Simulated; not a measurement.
Consider the redistribution: `CC[SiH2][SiH2]F` + `O[SiH2]O` → `CC[SiH3]` + `O[SiH2]O[SiH2]F`.

Calculated with an electronic-structure code (gas phase, PBE0-D4/def2-TZVP geometries, no zero-point term in ΔE). CCSD(T)/CBS is the MP2 limit (def2-TZVPP, def2-QZVPP) plus CCSD(T) − MP2 in def2-TZVPP, frozen cores. DFT in def2-TZVPP. B3LYP here is the variant with VWN-RPA as its local correlation; programs differ in this. Each species was taken in one conformer, which may not be the lowest.

`CC[SiH2][SiH2]F`:

Cartesian coordinates in Å:
```
C 0.724 -0.885 -2.025
C 0.123 -0.866 -0.622
Si 0.051 0.853 0.139
Si -0.859 0.823 2.298
F 0.005 -0.163 3.233
H 1.747 -0.501 -2.024
H 0.752 -1.898 -2.433
H 0.144 -0.267 -2.716
H -0.893 -1.275 -0.634
H 0.699 -1.509 0.051
H -0.805 1.754 -0.688
H 1.415 1.453 0.189
H -2.257 0.314 2.298
H -0.849 2.168 2.935
```

`O[SiH2]O`:

```xyz
7

O     0.054    1.223   -0.777
Si   -0.346    0.015    0.259
O     0.693   -1.255    0.217
H     0.866    1.704   -0.610
H    -0.294    0.469    1.668
H    -1.707   -0.384   -0.169
H     0.733   -1.772   -0.589
```

`CC[SiH3]`:

Cartesian coordinates in Å:
```
C -0.975 -0.573 0.860
C -0.552 0.107 -0.439
Si 1.286 0.472 -0.525
H -2.050 -0.772 0.879
H -0.740 0.046 1.729
H -0.462 -1.529 0.994
H -1.093 1.051 -0.571
H -0.817 -0.514 -1.301
H 2.071 -0.789 -0.412
H 1.690 1.367 0.595
H 1.641 1.134 -1.810
```

`O[SiH2]O[SiH2]F`:

```xyz
10

O     0.099   -1.723   -1.662
Si   -0.161   -1.327   -0.097
O    -0.362    0.287    0.082
Si    0.242    1.708    0.567
F    -0.337    2.053    2.010
H    -0.636   -1.674   -2.274
H     1.051   -1.762    0.629
H    -1.398   -1.964    0.413
H     1.715    1.636    0.691
H    -0.212    2.766   -0.358
```

(1) Is it downhill or uphill in electronic energy at CCSD(T)/CBS, and by how much? (Estimate.)

(2) What do these levels give: PBE-D4, r2SCAN-D4, PBE0-D4, B2PLYP, r2SCAN, B3LYP, HF/def2-TZVPP, CCSD/def2-TZVPP, HF/def2-QZVPP, MP2/def2-QZVPP, MP2/CBS(def2), CCSD/CBS(def2)? (Estimate.)

Largest T1 diagnostic among the species: 0.012.

Answers

(1) The calculation gave: Downhill: ΔE = -32.9 kcal/mol.

(2) The calculation gave: PBE-D4 -26.1, r2SCAN-D4 -31.4, PBE0-D4 -28.5, B2PLYP -33.8, r2SCAN -31.4, B3LYP -32.6, HF/def2-TZVPP -39.4, CCSD/def2-TZVPP -34.1, HF/def2-QZVPP -40.1, MP2/def2-QZVPP -34.8, MP2/CBS(def2) -34.4, CCSD/CBS(def2) -33.8 kcal/mol.

From PBE to PBE0 (25 % exact exchange), in def2-TZVPP and without D4, ΔE moves by −2.5 kcal/mol. In def2-TZVPP, CCSD(T) changes the Hartree–Fock value by +6.3 kcal/mol (the triples alone add +0.9 kcal/mol) and MP2 changes it by +4.8 kcal/mol.

Wall times of runs on species here (7 to 14 atoms): PBE-D4/def2-TZVPP single point (4 runs), 0.95 to 3.3 s each; PBE0-D4/def2-TZVPP single point (4 runs), 0.9 to 4.4 s each; r2SCAN-D4/def2-TZVPP single point (4 runs), 1.9 to 6.5 s each; PBE0-D4/def2-TZVP relaxation (4 runs), 6 to 52 s each; PBE0-D4/def2-TZVP vibrational analysis (3 runs), 27 s to 2 min each; CCSD(T)/def2-TZVPP single point (4 runs), 11 s to 15 min each. They ran on 2 to 4 threads of Arm Neoverse V1 (where recorded). Some hosts were shared, and the program was a development build.
